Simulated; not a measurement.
Harmonic frequencies (cm⁻¹) at PBE0-D4/def2-TZVP from the program: 148, 259, 287, 357, 416, 473, 620, 727, 796, 883, 954, 1131, 1573, 2326, 3908.

Each molecule was computed in one conformer, which needn't be the lowest.

Question: Which molecule is it?
A. `F[CH](F)[AlH2]`
B. `O[Si]1(Cl)C=N1`
C. `O[SiH]1N=C1Cl`
D. `O=C=N[SiH2]Cl`

Answer: C.

Wall-clock times of runs on species here: PBE0-D4/def2-TZVP vibrational analysis (4 runs), 60 s to 3 min each. They ran on 2 threads of various AMD EPYC and Intel Xeon processors (where recorded). Some shared hosts; development build.
